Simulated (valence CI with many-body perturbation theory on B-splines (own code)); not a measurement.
Results of a calculation; reference values are marked as such.
**From CI to CI+MBPT in Am12+**

Level of theory: relativistic CI+MBPT: five valence electrons over a frozen Dirac-Fock core [Xe] 4f14 5d10, radial functions for each j: 7 s, 7 p, 7 d, 7 f, 4 g, 2 h, with the one-electron correlation potential Σ1, the two-electron term Σ2, the three-electron term Σ3, Breit, model QED; selected CI, second order for the rest, scaled by the run's own slope (own B-spline code, finite nucleus).

No measured spectrum was set against this ion. As an estimate, terms of the open shell hold to a few per cent of their energy, and close levels can change places; configurations with another count of f electrons can be misplaced by thousands of cm⁻¹. Core correlation moves these levels by up to 26000 cm⁻¹, and in measured spectra 5 to 20 % of such shifts remained as error; rates that hang on mixing are uncertain with them. Among the levels kept, up to 670 cm⁻¹ of a level comes from second order outside the variational space, and about a tenth of that is noise between levels of different J, which matters for small intervals. Only levels of the ground parity were solved; by the run's estimate the other parity begins above the list, which can be wrong where configurations are misplaced.

Each rung adds one term. CI alone is the Dirac-Coulomb CI over the frozen core; QED comes last and gives the full result, which names the levels. Energies are above (5f5/2 6s^2 6p1/2^2) J=5/2 on the same rung, in cm⁻¹. A blank means that the level has no clear partner on that rung.

Levels are named by their leading jj configuration (3d3/2^4 stands for four electrons in 3d with j = 3/2), which in mixed levels can hold well under half, so a name can repeat and another be missing. Letters in brackets count levels of one name in rising energy.

| Level | CI alone |
| --- | --- |
| (5f7/2 6s^2 6p1/2^2) J=7/2 | 16936 |
| (6s^2 6p1/2^2 6p3/2) J=3/2 | 30217 |
| (5f5/2^2 6s^2 6p1/2) J=9/2 | 107572 |
| (5f5/2^2 6s^2 6p1/2) J=5/2 | 118647 |
| (5f5/2^2 6s^2 6p1/2) J=7/2 | 115358 |
| (5f5/2^2 6s^2 6p1/2) J=3/2 | 121075 |
| (5f5/2 5f7/2 6s^2 6p1/2) J=11/2 [a] | 125825 |
| (5f5/2 5f7/2 6s^2 6p1/2) J=9/2 [a] | 125931 |
| (5f5/2 5f7/2 6s^2 6p1/2) J=7/2 [a] | 125981 |
| (5f5/2 5f7/2 6s^2 6p1/2) J=9/2 [b] | 130446 |
| (5f5/2 5f7/2 6s^2 6p1/2) J=7/2 [b] | 135587 |
| (5f7/2^2 6s^2 6p1/2) J=11/2 | 138090 |
| (5f5/2 5f7/2 6s^2 6p1/2) J=13/2 | 139208 |
| (5f5/2^2 6s^2 6p1/2) J=1/2 | 141217 |
| (5f5/2 5f7/2 6s^2 6p1/2) J=1/2 | 147411 |
| (5f7/2^2 6s^2 6p1/2) J=13/2 | 155997 |

**Question.** What do these energies become with core correlation, Breit and QED?

**Answer.** (5f7/2 6s^2 6p1/2^2) J=7/2 17584 (+648); (6s^2 6p1/2^2 6p3/2) J=3/2 49206 (+18989); (5f5/2^2 6s^2 6p1/2) J=9/2 92559 (-15013); (5f5/2^2 6s^2 6p1/2) J=5/2 103901 (-14746); (5f5/2^2 6s^2 6p1/2) J=7/2 104141 (-11216); (5f5/2^2 6s^2 6p1/2) J=3/2 107892 (-13182); (5f5/2 5f7/2 6s^2 6p1/2) J=11/2 [a] 110852 (-14972); (5f5/2 5f7/2 6s^2 6p1/2) J=9/2 [a] 111282 (-14648); (5f5/2 5f7/2 6s^2 6p1/2) J=7/2 [a] 112688 (-13293); (5f5/2 5f7/2 6s^2 6p1/2) J=9/2 [b] 118849 (-11597); (5f5/2 5f7/2 6s^2 6p1/2) J=7/2 [b] 123343 (-12244); (5f7/2^2 6s^2 6p1/2) J=11/2 123593 (-14497); (5f5/2 5f7/2 6s^2 6p1/2) J=13/2 124104 (-15104); (5f5/2^2 6s^2 6p1/2) J=1/2 127774 (-13442); (5f5/2 5f7/2 6s^2 6p1/2) J=1/2 131437 (-15974); (5f7/2^2 6s^2 6p1/2) J=13/2 140162 (-15835).

**Question.** How does the ionisation energy move along the ladder, and which term matters most?

**Answer.** CI alone 193.06, + Σ1 195.16, + Σ2 196.53, + Σ3 196.52, + Breit 196.64, + QED 196.70 eV. The largest step is Σ1, 2.09 eV. NIST lists 206 ± 10 eV (theoretical).

Timing: the calculation behind this took 13 min of wall time on one thread of Intel Xeon at 2.3 GHz. The host was shared with other jobs, which can slow a run.
